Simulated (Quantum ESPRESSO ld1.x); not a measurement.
The numbers below are computed, except where a source is named.
Species: Pa+. Configuration: [Rn] 5f2 7s2. Code: ld1.x of Quantum ESPRESSO 7.5. Model: scalar-relativistic Kohn-Sham, LDA (Slater exchange, VWN5 correlation), spin-polarised, spherical densities, point nucleus; open shells are filled with parallel spins first.

Unscreened Slater integrals over Kohn-Sham orbitals (cm^-1). They are taken over the spin-up orbitals.

integral    value
F0(7s,7s)   53235
F0(7s,5f)   65955
G3(7s,5f)  5687.9
F0(7s,6p)   64580
G1(7s,6p)  6772.2
F0(7s,6s)   66194
G0(7s,6s)  2901.1
F0(5f,5f)  130870
F2(5f,5f)   63606
F4(5f,5f)   40906
F6(5f,5f)   29791
F0(5f,6p)  115140
F2(5f,6p)   54110
G2(5f,6p)   40508
G4(5f,6p)   29108
F0(5f,6s)  130200
G3(5f,6s)   44352
F0(6p,6p)  107050
F2(6p,6p)   58496
F0(6p,6s)  116820
G1(6p,6s)   72859
F0(6s,6s)  131250

Derived for the open shells (J is the average intra-shell exchange parameter used in DFT+U). 5f: F4/F2 = 0.643, F6/F2 = 0.468, J = (286 F2 + 195 F4 + 250 F6)/6435 = 5224 cm^-1.

Run time: the calculation behind this needed 0.98 s of wall time on one thread (processor not recorded).
